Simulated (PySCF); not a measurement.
**ECD: SMILES CC[C@H]1[SiH2][SiH2][C@@H]1F, C$_{4}$H$_{11}$FSi$_{2}$**

Geometry:
```json
{"atom": "C1", "x (Å)": "-2.402", "y (Å)": "-0.438", "z (Å)": "-0.130"}
{"atom": "C2", "x (Å)": "-1.330", "y (Å)": "0.642", "z (Å)": "-0.023"}
{"atom": "C3", "x (Å)": "0.039", "y (Å)": "0.152", "z (Å)": "-0.479"}
{"atom": "Si4", "x (Å)": "1.491", "y (Å)": "1.430", "z (Å)": "-0.478"}
{"atom": "Si5", "x (Å)": "2.530", "y (Å)": "-0.451", "z (Å)": "0.419"}
{"atom": "C6", "x (Å)": "0.650", "y (Å)": "-0.951", "z (Å)": "0.411"}
{"atom": "F7", "x (Å)": "0.382", "y (Å)": "-2.221", "z (Å)": "-0.084"}
{"atom": "H8", "x (Å)": "-2.132", "y (Å)": "-1.308", "z (Å)": "0.463"}
{"atom": "H9", "x (Å)": "-3.361", "y (Å)": "-0.065", "z (Å)": "0.224"}
{"atom": "H10", "x (Å)": "-2.514", "y (Å)": "-0.756", "z (Å)": "-1.165"}
{"atom": "H11", "x (Å)": "-1.621", "y (Å)": "1.500", "z (Å)": "-0.635"}
{"atom": "H12", "x (Å)": "-1.261", "y (Å)": "0.987", "z (Å)": "1.013"}
{"atom": "H13", "x (Å)": "-0.071", "y (Å)": "-0.272", "z (Å)": "-1.483"}
{"atom": "H14", "x (Å)": "1.197", "y (Å)": "2.577", "z (Å)": "0.391"}
{"atom": "H15", "x (Å)": "1.778", "y (Å)": "1.974", "z (Å)": "-1.810"}
{"atom": "H16", "x (Å)": "3.105", "y (Å)": "-0.505", "z (Å)": "1.768"}
{"atom": "H17", "x (Å)": "3.309", "y (Å)": "-1.352", "z (Å)": "-0.432"}
{"atom": "H18", "x (Å)": "0.203", "y (Å)": "-0.938", "z (Å)": "1.411"}
```

Method: TDDFT wB97X-D/def2-SVPD circular dichroism and optical rotation, one conformer, gas phase in PySCF 2.14.0. Geometry: GFN2-xTB.

The molecule is flexible and this is one conformer; a measurement averages over conformers.

Q: What are the CIP labels of the stereocentres?

A: C3 R, C6 S.

Q: List the lowest 16 singlet excitations with oscillator and rotatory strengths.

A: Rotatory strengths R in 10⁻⁴⁰ esu² cm², velocity form and length form (origin at the centre of mass); f in length form.
| state | E (eV) | λ (nm) | f | R (velocity) | R (length) | main |
| --- | --- | --- | --- | --- | --- | --- |
| 1 | 6.11 | 203 | 0.010 | -2.9 | -1.7 | HOMO→LUMO 0.84, HOMO→LUMO+1 0.10 |
| 2 | 6.24 | 199 | 0.008 | -9.5 | -8.9 | HOMO−1→LUMO 0.87, HOMO−1→LUMO+1 0.08 |
| 3 | 6.63 | 187 | 0.028 | +1.3 | +1.2 | HOMO−1→LUMO+1 0.49, HOMO→LUMO+2 0.26 |
| 4 | 6.85 | 181 | 0.091 | +2.1 | +2.0 | HOMO→LUMO+2 0.38, HOMO→LUMO+1 0.25 |
| 5 | 6.92 | 179 | 0.158 | +39.0 | +38.9 | HOMO→LUMO+1 0.38, HOMO→LUMO+2 0.20 |
| 6 | 7.06 | 176 | 0.073 | -73.3 | -70.9 | HOMO−1→LUMO+2 0.56, HOMO→LUMO+1 0.18 |
| 7 | 7.28 | 170 | 0.031 | -21.5 | -19.6 | HOMO−2→LUMO 0.86 |
| 8 | 7.53 | 165 | 0.009 | +0.3 | +0.1 | HOMO→LUMO+3 0.77, HOMO−1→LUMO+3 0.09 |
| 9 | 7.63 | 162 | 0.004 | +13.7 | +13.5 | HOMO−1→LUMO+3 0.48, HOMO−2→LUMO+1 0.28 |
| 10 | 7.80 | 159 | 0.042 | +32.6 | +31.9 | HOMO−2→LUMO+1 0.53, HOMO−1→LUMO+3 0.22 |
| 11 | 8.02 | 155 | 0.070 | +36.7 | +35.7 | HOMO−2→LUMO+2 0.74 |
| 12 | 8.28 | 150 | 0.009 | +22.0 | +19.3 | HOMO−3→LUMO 0.29, HOMO−3→LUMO+1 0.19 |
| 13 | 8.36 | 148 | 0.010 | +23.6 | +25.2 | HOMO−1→LUMO+4 0.25, HOMO→LUMO+4 0.16 |
| 14 | 8.46 | 147 | 0.108 | -101.3 | -97.4 | HOMO−3→LUMO 0.47, HOMO−3→LUMO+1 0.27 |
| 15 | 8.49 | 146 | 0.017 | +19.7 | +19.8 | HOMO−3→LUMO+2 0.23, HOMO−4→LUMO+2 0.14 |
| 16 | 8.57 | 145 | 0.012 | -15.3 | -14.2 | HOMO→LUMO+5 0.26, HOMO−1→LUMO+4 0.17 |

Among the states computed, the strongest CD band (largest |R|) is state 14. The largest dissymmetry factor in size, g = 4R/(D+G), with D and G the electric and magnetic dipole strengths, is +0.037 for state 9 (velocity form, f = 0.004), among bands with |R| over 0.5. The mirror image has the same energies and oscillator strengths and all R with the opposite sign.

The PySCF run behind this (18 atoms in its input) needed 2.3 min (wall time) on one thread of Arm Neoverse V1, with a peak memory of 1.1 GiB. The host was shared with other jobs.
